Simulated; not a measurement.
One change: `C[CH](C)[Mg][OH]` becomes `C[CH](C)[AlH][SH]`.

PBE0-D4/def2-TZVP geometries, multiplicity 1. Each molecule was computed in one conformer, which needn't be the lowest.

```
                            property  `C[CH](C)[Mg][OH]`
  LUMO energy (PBE0/def2-TZVPP) / eV               -0.76
   HOMO energy (PBE/def2-TZVPP) / eV               -5.24
 HOMO–LUMO gap (PBE/def2-TZVPP) / eV                3.77
HOMO–LUMO gap (PBE0/def2-TZVPP) / eV                5.56
  HOMO energy (PBE0/def2-TZVPP) / eV               -6.31
 HOMO energy (B3LYP/def2-TZVPP) / eV               -6.17
```

(1) Give the same properties after the change, and the shifts. (Best estimate.)

Results:

(1) The program gave:
```tsv
property	`C[CH](C)[AlH][SH]`	shift
LUMO energy (PBE0/def2-TZVPP) / eV	-0.98	-0.22
HOMO energy (PBE/def2-TZVPP) / eV	-6.18	-0.94
HOMO–LUMO gap (PBE/def2-TZVPP) / eV	4.44	0.67
HOMO–LUMO gap (PBE0/def2-TZVPP) / eV	6.40	0.84
HOMO energy (PBE0/def2-TZVPP) / eV	-7.38	-1.07
HOMO energy (B3LYP/def2-TZVPP) / eV	-7.19	-1.02
```

With PBE0 the HOMO falls by 1.07 eV and the LUMO falls by 0.22 eV, so the gap widens by about 0.85 eV. PBE moves the HOMO by -0.94 eV and ωB97M-V by -1.04 eV. The zero-point energy changes by 14.3 kJ/mol with +3 modes.

B3LYP here is the variant with VWN-RPA as its local correlation; programs differ in this.

Positive LUMOs are unbound, so they and the gaps depend on the basis.

Wall-clock times of runs on species here (13 to 14 atoms): PBE0-D4/def2-TZVPP single point (2 runs), 2.5 to 4.7 s each; B97M-V/def2-TZVPP single point (2 runs), 8.5 to 15 s each; PBE0-D4/def2-TZVP relaxation (2 runs), 32 to 52 s each; PBE0-D4/def2-TZVP vibrational analysis (2 runs), 2.5 to 4.6 min each. They ran on 4 threads of Arm Neoverse V1 (where recorded). Some hosts were shared, and the program was a development build.
